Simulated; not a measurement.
All-electron atom: the polonium ion Po76+ in [He] 2s2 2p4 (the NIST ground configuration).

All-electron calculation, Dirac Kohn-Sham, relativistic LDA (MacDonald-Vosko exchange, VWN5 correlation), spin-unpolarised, spherical densities, finite nucleus; open shells fill j = l - 1/2 first; Fermi nuclear charge, rms radius 5.5628 fm. Program: a radial shooting solver on a logarithmic mesh with Libxc functionals.

Energy parts (hartree):
| part | energy |
|---|---|
| total | -13144.3452 |
| kinetic | 16339.2648 |
| electron-nucleus | -30060.7865 |
| Hartree | 666.1840 |
| exchange-correlation | -89.0076 |

Orbitals (lengths in bohr, moments of r in powers of bohr):
| orbital | occ. | eigenvalue (hartree) | <r^2> |
|---|---|---|---|
| 1s1/2 | 2 | -3700.153 | 0.0003377 |
| 2s1/2 | 2 | -890.7284 | 0.004819 |
| 2p1/2 | 2 | -875.0317 | 0.003342 |
| 2p3/2 | 2 | -780.6901 | 0.004405 |

The highest occupied level is 2p3/2 at -21244 eV. For comparison, the ionisation energy in NIST's Atomic Spectra Database is 21470 eV (theoretical). In exact Kohn-Sham theory the highest level is minus the ionisation energy; the functional's error, spin-orbit coupling or QED terms that a run lacks, the filling of open shells and the uncertainty of a tabulated value can all part the two.

Beside tabulated values, note that spin-unpolarised runs miss the spin-polarisation part of the exchange energy of open shells.

Cost: the calculation behind this needed 0.03 s (wall time) on one thread (processor not recorded).
